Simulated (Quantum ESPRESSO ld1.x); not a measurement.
Values are calculated unless marked as measured or tabulated.
ld1.x (Quantum ESPRESSO 7.5) input

```
 &input
    zed=89.0,
    iswitch=1,
    rel=0,
    dft='PBE',
    config='[Xe] 4f14 5d10 6s1.125 6p6 7s2',
    prefix='ld1',
    max_out_wfc=37,
    file_charge='ld1.rho',
 /
```

Command: `OMP_NUM_THREADS=1 ld1.x < ld1.in > ld1.out`

It prints (banner and zero overlaps left out):

```
     Program LD1 v.7.5 starts

     --------------------------- All-electron run ----------------------------

     atomic number is 89.00
     dft =PBE   lsd =0 sic =0 latt =0  beta=0.20 tr2=1.0E-14
     Exchange-correlation= PBE
                           (   1   4   3   4   0   0   0)
     mesh =2013 r(mesh) = 100.21959 a.u. xmin = -7.00 dx = 0.00800
     1 Ry =  13.60569312 eV

     n l     nl                  e(Ry)          e(Ha)          e(eV)
     1 0     1S 1( 2.00)     -6891.8500     -3445.9250    -93768.3964
     2 0     2S 1( 2.00)     -1187.1739      -593.5870    -16152.3244
     2 1     2P 1( 6.00)     -1147.1401      -573.5700    -15607.6360
     3 0     3S 1( 2.00)      -296.1260      -148.0630     -4028.9990
     3 1     3P 1( 6.00)      -276.7086      -138.3543     -3764.8130
     4 0     4S 1( 2.00)       -73.7703       -36.8852     -1003.6961
     4 1     4P 1( 6.00)       -64.9366       -32.4683      -883.5079
     3 2     3D 1(10.00)      -240.4461      -120.2231     -3271.4364
     5 0     5S 1( 2.00)       -16.7821        -8.3910      -228.3319
     5 1     5P 1( 6.00)       -13.4753        -6.7376      -183.3403
     4 2     4D 1(10.00)       -48.5122       -24.2561      -660.0426
     4 3     4F 1(14.00)       -25.8905       -12.9453      -352.2584
     5 2     5D 1(10.00)        -7.7723        -3.8862      -105.7479
     6 0     6S 1( 1.12)        -3.5974        -1.7987       -48.9447
     6 1     6P 1( 6.00)        -2.6543        -1.3272       -36.1139
     7 0     7S 1( 2.00)        -1.0319        -0.5159       -14.0396

     final scf error:  8.7E-15 reached in  38 iterations

     Etot =  -47448.880762 Ry,  -23724.440381 Ha, -645574.910677 eV

     Ekin =   47439.038257 Ry,   23719.519128 Ha,  645440.996573 eV
     Encl = -112473.381343 Ry,  -56236.690671 Ha,-1530278.311055 eV
     Eh   =   18408.913138 Ry,    9204.456569 Ha,  250466.022880 eV
     Exc  =    -823.450814 Ry,    -411.725407 Ha,  -11203.619076 eV
```

Run on one thread of a shared host, so times are rough (Intel(R) Xeon(R) Processor @ 2.60GHz): 0.58 s of CPU time, 0.74 s wall, 38 iterations on 2013 mesh points.
